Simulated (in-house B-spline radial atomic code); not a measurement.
Radial electron density of Sg IV (Sg3+), [Rn] 5f14 6d3. Computed with a radial B-spline atomic code at the basis-set limit: scalar-relativistic (X2C) LDA exchange-only, spin-polarised, spherical fractional occupations, Fermi nucleus of rms radius 5.96664 fm.

One-electron X2C: radii and densities carry no picture-change correction, so inner-shell <1/r> comes out high (for 1s by about 2 % at Z = 33, 5 % at 54, 10 % at 75, 30 % at 118) and <r> low.

Columns: r (bohr), 4πr²n(r) (electrons per bohr), bar.

```
0.000189    16.59 ###
0.000236    21.29 ####
0.000295    26.99 #####
0.000369     33.9 #######
0.000462    42.22 ########
0.000578    52.09 ##########
0.000723    63.69 #############
0.000904    77.09 ################
 0.00113    92.26 ###################
 0.00141    108.8 ######################
 0.00177    126.8 ##########################
 0.00221    144.5 #############################
 0.00277    160.9 ################################
 0.00346    173.8 ###################################
 0.00433    181.3 ####################################
 0.00542    181.4 ####################################
 0.00678    173.5 ###################################
 0.00848    159.7 ################################
  0.0106    145.2 #############################
  0.0133    138.1 ############################
  0.0166    146.4 #############################
  0.0208    171.6 ###################################
   0.026    202.3 #########################################
  0.0325    218.7 ############################################
  0.0406      207 ##########################################
  0.0508    179.4 ####################################
  0.0636    171.5 ###################################
  0.0796    197.1 ########################################
  0.0995    214.9 ###########################################
   0.124    185.7 #####################################
   0.156    144.8 #############################
   0.195    151.4 ##############################
   0.244    162.8 #################################
   0.305    121.8 #########################
   0.381    72.83 ###############
   0.477    62.59 #############
   0.597    61.57 ############
   0.746    46.63 #########
   0.934    30.36 ######
    1.17    19.39 ####
    1.46    11.29 ##
    1.83    5.384 #
    2.29    2.172 
    2.86   0.7528 
    3.58   0.1966 
    4.47  0.03299 
     5.6 0.002811 
       7 0.000108
```

On this grid the curve has 4 maxima, near 0.00542, 0.0325, 0.0995, 0.244 bohr.

The 5f up radial function P(r) = rR(r), positive near the nucleus:

| r (bohr) | P |
| --- | --- |
| 0.0166 | 0.002335 |
| 0.026 | 0.01032 |
| 0.0406 | 0.04064 |
| 0.0636 | 0.1367 |
| 0.0995 | 0.3551 |
| 0.156 | 0.621 |
| 0.244 | 0.5089 |
| 0.381 | -0.303 |
| 0.597 | -1.108 |
| 0.934 | -1.017 |
| 1.46 | -0.4753 |
| 2.29 | -0.1181 |
| 3.58 | -0.01248 |

The calculation behind this took 0.21 s (wall time) on one thread (processor not recorded).
